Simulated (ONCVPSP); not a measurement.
# tungsten: ONCV pseudisation with PBE, scalar-relativistic reference atom.

```
Element                 : W
Generator               : ONCVPSP 4.0.1
Type                    : optimised norm-conserving Vanderbilt (ONCV)
Functional              : PBE
Relativity              : scalar-relativistic
Frozen core             : [Kr] 4d10 4f14
Valence charge          : 14
Reference configuration : 5s2 5p6 5d5 6s1
Partial waves           : 5s+6s: rc 1.55 bohr, ncon 4, nbas 7, qcut 8.1 1/bohr, 2 projectors; 5p: rc 1.65 bohr, ncon 4, nbas 7, qcut 9.7 1/bohr, 2 projectors, debl 3.3 Ha; 5d: rc 2.60 bohr, ncon 4, nbas 9, qcut 4.9 1/bohr, 3 projectors, debl 1.6 Ha; f scattering state at 0.03 Ha: rc 2.30 bohr, ncon 3, nbas 6, qcut 5.6 1/bohr, 2 projectors, debl 3.2 Ha
Local potential         : polynomial inside 1.55 bohr (lpopt 2, dvloc0 0 Ha)
Core correction         : none
```

All-electron outer shells of the reference configuration (PBE, scalar-relativistic, ld1.x):

```
shell  level (eV)  outermost node (bohr)  outermost maximum (bohr)
   5s      -77.14                   0.53                      0.96
   5p      -41.41                   0.57                      1.09
   4f      -31.24                      –                      0.43
   6s       -5.15                   1.29                      2.71
   5d       -3.32                   0.63                      1.52
```

Problem. Does the generator finish with these settings?

Solution. No. ONCVPSP 4.0.1 stopped with "ERROR pspot: first pseudo wave function has node, program will stop": the optimised pseudo-wave of the first projector has a node, so the radial equation cannot be inverted for a potential. It happened in the f channel.

The ONCVPSP run behind this lasted 2.9 s of wall time on one thread (processor not recorded).
